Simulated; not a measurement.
A set of 12 reactions (redistribution), with CCSD(T)/CBS values in kJ/mol:

```
                                                                                 reaction     ΔE
   `F[SiH2][CH2][GeH3]` + `[OH][Ga]([OH])[SH]` → `[OH][Ga]([SH])[SiH2]F` + `O[CH2][GeH3]`  176.2
                        `C[O][Mg][Br]` + `[SH][Ge][Cl]` → `C[O][Mg][SH]` + `[Cl][Ge][Br]`   43.9
                `[NH2][ZnH]` + `[Br][SnH]([Br])[Br]` → `[NH2][Zn][Br]` + `[Br][SnH2][Br]`  -48.3
   `[AlH2][CH2][InH2]` + `NC([SiH3])[AsH2]` → `N[CH]([AsH2])[InH2]` + `[AlH2][CH2][SiH3]`   10.7
                        `OB[NH][GaH2]` + `[AlH2][BH]Cl` → `Cl[BH][GaH2]` + `OB[NH][AlH2]`  -61.8
                                      `BC1=CB1` + `CBO[SiH2]F` → `BO[SiH2]F` + `CBC1=CB1`    8.3
              `B[SiH2]B[SiH2]C` + `O[SiH2][SiH2]F` → `B[SiH2]BO` + `C[SiH2][SiH2][SiH2]F`  -81.6
                   `C[NH][SnH3]` + `CO[SiH]([SiH3])S` → `C[NH][SnH2][SiH3]` + `CO[SiH2]S`  -22.6
     `O[SiH2]S` + `C[Se][Ti]([OH])([F])[Cl]` → `C[Se][SiH2]O` + `[OH][Ti]([F])([SH])[Cl]`   18.2
`[NH2][AlH][Cl]` + `C[CH](C)[Al]([OH])[OH]` → `C[CH](C)[AlH][NH2]` + `[OH][Al]([OH])[Cl]`   11.9
                    `B[SiH](C)BF` + `FC(F)(F)O[SiH3]` → `B[SiH](C)[SiH3]` + `FBOC(F)(F)F`  -77.3
                          `C[NH][SnH3]` + `CN[SiH](N)F` → `C[NH][SnH2][NH]C` + `N[SiH2]F`   68.5
```

Gas-phase electronic energies from the program, PBE0-D4/def2-TZVP geometries. CBS: MP2 limit from def2 TZ/QZ plus the TZ coupled-cluster correction, frozen cores. This one scheme is used for every species. Functionals use def2-TZVPP. B3LYP here is the variant with VWN-RPA as its local correlation; programs differ in this. Elements past krypton have def2 core potentials. For As, Br, Ga, Ge, In, Mg, Se, Sn, Ti outer-core shells are correlated without core-valence functions, which leaves a few kJ/mol of doubt a bond. Scalar relativity is left out up to krypton. Each species was taken in one conformer, which may not be the lowest. Close contacts that the SMILES don't draw, and that count in the energies: Ga···O 2.21 Å in `OB[NH][GaH2]`.

Question: Give the mean, mean absolute and largest difference (level minus CCSD(T)/CBS, kJ/mol) for: PBE-D4, r2SCAN-D4, PBE0-D4, ωB97M-V, B2PLYP, PBE, PBE0, B3LYP, SCS-MP2/def2-TZVPP, CCSD(T)/def2-TZVPP, HF/def2-QZVPP, MP2/def2-QZVPP, SCS-MP2/def2-QZVPP, CCSD/CBS(def2). (Best estimate.)

Answer: the program gave:
| level | mean | mean absolute | largest |
| --- | --- | --- | --- |
| PBE-D4 | -3.7 | 9.0 | -28.2 |
| r2SCAN-D4 | -0.6 | 5.3 | 9.7 |
| PBE0-D4 | -2.5 | 6.2 | -18.8 |
| ωB97M-V | -0.2 | 3.3 | 10.0 |
| B2PLYP | -0.7 | 2.6 | 5.6 |
| PBE | -4.3 | 8.6 | -29.4 |
| PBE0 | -2.9 | 5.9 | -19.7 |
| B3LYP | -3.0 | 5.3 | -20.5 |
| SCS-MP2/def2-TZVPP | 1.7 | 2.6 | 9.4 |
| CCSD(T)/def2-TZVPP | 0.6 | 2.1 | 4.0 |
| HF/def2-QZVPP | -1.0 | 9.8 | -28.1 |
| MP2/def2-QZVPP | 1.9 | 2.9 | 16.0 |
| SCS-MP2/def2-QZVPP | 1.4 | 2.8 | 9.7 |
| CCSD/CBS(def2) | -0.3 | 2.0 | -4.8 |

The largest T1 diagnostic in the set is 0.025, for `[OH][Ti]([F])([SH])[Cl]` (customary mark 0.02).

CCSD(T)/CBS is a level of theory with its own doubt, and the functionals carry their triple-zeta basis error, so these figures describe this set and don't rank the functionals.

Wall times of runs on species here (3 to 15 atoms): PBE-D4/def2-TZVPP single point (47 runs), 0.85 to 16 s each on 2 to 4 threads, plus one NVIDIA H100 GPU for 5 of the runs; r2SCAN-D4/def2-TZVPP single point (47 runs), 1.9 to 18 s each on 2 to 4 threads, plus one NVIDIA H100 GPU for 5 of the runs; wB97M-V/def2-TZVPP single point (47 runs), 3.3 to 52 s each on 2 to 4 threads, plus one NVIDIA H100 GPU for 5 of the runs; CCSD(T)/def2-QZVPP single point (5 runs), 8.5 to 28 s each on one NVIDIA H100 GPU, with 2 threads; PBE0-D4/def2-TZVP relaxation (47 runs), 8 s to 4.1 min each on 2 to 4 threads, plus one NVIDIA H100 GPU for 7 of the runs; PBE0-D4/def2-TZVP vibrational analysis (34 runs), 20 s to 10 min each on 2 to 4 threads, plus one NVIDIA H100 GPU for 2 of the runs. They ran on various AMD EPYC, Arm Neoverse and Intel Xeon processors (where recorded). Some hosts and some GPUs were shared with other jobs. The program was a development build.
